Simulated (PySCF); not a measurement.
An unknown gives this computed stick spectrum. The calculation used TDDFT CAM-B3LYP/def2-SVPD, vertical, gas phase, core orbitals frozen in the response in PySCF 2.14.0, density-fitted response routines. Geometries: GFN2-xTB, one conformer each.

```csv
state,E (eV),f,"main configurations (H = HOMO, L = LUMO)"
S1,5.01,0.0043,H→L (89%)
S2,5.71,0.0071,"H-1→L (49%), H→L+1 (11%), H-3→L (8%)"
S3,5.82,0.010,"H→L+1 (58%), H-2→L (16%)"
S4,5.90,0.0047,"H-3→L (25%), H-2→L (18%), H-1→L (10%)"
S5,6.13,0.014,"H-2→L+1 (20%), H-3→L (15%), H-2→L (13%)"
S6,6.21,0.010,"H-2→L+1 (39%), H-1→L+1 (10%)"
S7,6.30,0.011,"H-4→L (30%), H-3→L+1 (21%)"
S8,6.40,0.011,"H-4→L+1 (46%), H-3→L+1 (10%)"
```

Triplets computed (Tamm–Dancoff): 4.75, 4.91, 4.99 eV.

**Question.** Which candidate is it? All have the formula C6H7FSSi.
A. `C#C[Si@](F)(C#CC)SC`
B. `C#CC1=CS[C@H](F)C[SiH2]1`
C. `C#C[C@@H]1C[Si@@H](F)CC1=S`

**Answer.** A. Its S1, at 5.01 eV, is the highest among the candidates; the nearest of the others has S1 at 4.72 eV. S1 is HOMO→LUMO (89%). Löwdin shares by element: HOMO sulfur 70%, carbon 10% or more, silicon 5%; LUMO carbon 29% or more, silicon 20%, sulfur 13% (atoms not listed hold the other 38%). At the same level the other candidates give, for their lowest levels:
- `C#CC1=CS[C@H](F)C[SiH2]1`: 4.72 eV (f 0.322); 5.27 eV (f 0.000); 5.67 eV (f 0.003); 5.85 eV (f 0.010); 6.14 eV (f 0.019); T1 3.01 eV; HOMO -7.62, LUMO -0.18 eV
- `C#C[C@@H]1C[Si@@H](F)CC1=S`: 2.49 eV (f 0.000); 5.48 eV (f 0.053); 5.54 eV (f 0.221); 5.64 eV (f 0.009); 6.14 eV (f 0.038); T1 2.04 eV; HOMO -7.85, LUMO -1.19 eV

Shape of the structure used: `[CH:1]#[C:2][Si@:3]([F:4])([C:5]#[C:6][CH3:7])[S:8][CH3:9]`: C2–Si3–S8–C9 64°.

Time and hardware: 3 timed runs behind this (TDDFT CAM-B3LYP/def2-SVPD; inputs of 16 atoms) needed 2.3 to 2.6 min of wall time each, on one thread of Arm Neoverse N1. The hosts were shared with other jobs.
